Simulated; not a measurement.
trans-Pd(acnac)2 (C₁₀H₁₆N₂O₂Pd), relaxed as a singlet with RKS PBE-D4/def2-SVP, starting from the GFN2-xTB geometry. Force threshold 0.03 eV/Å.

In the def2 sets Pd takes a core potential; there is no spin–orbit coupling.

Start:

```xyz
31

C     2.878    0.280   -0.478
C     4.114   -0.145   -1.246
C     3.021    1.260    0.495
C     1.993    1.777    1.302
C     2.344    2.843    2.310
C    -2.881   -0.278    0.475
C    -4.119    0.146    1.242
C    -3.022   -1.259   -0.497
C    -1.992   -1.775   -1.301
C    -2.338   -2.846   -2.307
N     0.749    1.384    1.226
N    -0.749   -1.380   -1.225
O     1.810   -0.322   -0.816
O    -1.814    0.325    0.815
Pd   -0.001    0.002    0.000
H     4.996    0.400   -0.927
H     4.275   -1.212   -1.102
H     3.950    0.023   -2.309
H     4.010    1.663    0.647
H     3.402    3.083    2.287
H     2.084    2.504    3.313
H     1.776    3.749    2.103
H     0.112    1.848    1.875
H    -5.001   -0.395    0.916
H    -3.959   -0.029    2.304
H    -4.277    1.214    1.103
H    -4.011   -1.663   -0.650
H    -3.402   -3.063   -2.310
H    -1.797   -3.762   -2.070
H    -2.042   -2.528   -3.305
H    -0.110   -1.844   -1.871
```

**Question.** Estimate the energy that the relaxation releases and the steps that it takes.

**Answer.** 4.3 kcal/mol, in 5 steps; 15 s on 2 threads of AMD EPYC 7R13 on a shared host and a share (18 GiB) of an NVIDIA H100 80GB HBM3. No frequencies were taken in this run, so the end may be a saddle point.

**Question.** Does the start keep its bonding and symmetry?

**Answer.** By distances, no bond broke or formed. The bond that changes most is C6–O14, from 1.27 to 1.29 Å (atoms count from 1). Point group Ci at the start, Ci at the end, both within 0.05 Å.

**Question.** Predict the relaxed structure.

**Answer.** 
Cartesian coordinates in Å:
```
C 2.881 0.272 -0.488
C 4.097 -0.174 -1.272
C 3.016 1.261 0.498
C 1.973 1.785 1.316
C 2.312 2.857 2.332
C -2.882 -0.270 0.486
C -4.098 0.176 1.269
C -3.016 -1.259 -0.500
C -1.973 -1.783 -1.318
C -2.311 -2.860 -2.328
N 0.721 1.378 1.230
N -0.721 -1.376 -1.232
O 1.796 -0.343 -0.834
O -1.796 0.344 0.833
Pd 0.000 0.001 -0.001
H 5.015 0.362 -0.969
H 4.251 -1.264 -1.133
H 3.923 -0.011 -2.355
H 4.022 1.672 0.654
H 3.387 3.111 2.319
H 2.046 2.521 3.356
H 1.734 3.782 2.128
H 0.049 1.822 1.868
H -5.017 -0.355 0.962
H -3.926 0.008 2.353
H -4.248 1.267 1.136
H -4.023 -1.669 -0.657
H -3.393 -3.084 -2.347
H -1.768 -3.799 -2.090
H -2.001 -2.550 -3.348
H -0.049 -1.820 -1.869
```
Bond lengths: 8 × C–C 1.40 to 1.51 Å; 2 × C–N 1.32 Å; 2 × C–O 1.29 Å; 2 × N–Pd 1.98 Å; 2 × O–Pd 2.01 Å; 14 × C–H 1.10 to 1.11 Å; 2 × H–N 1.03 Å.
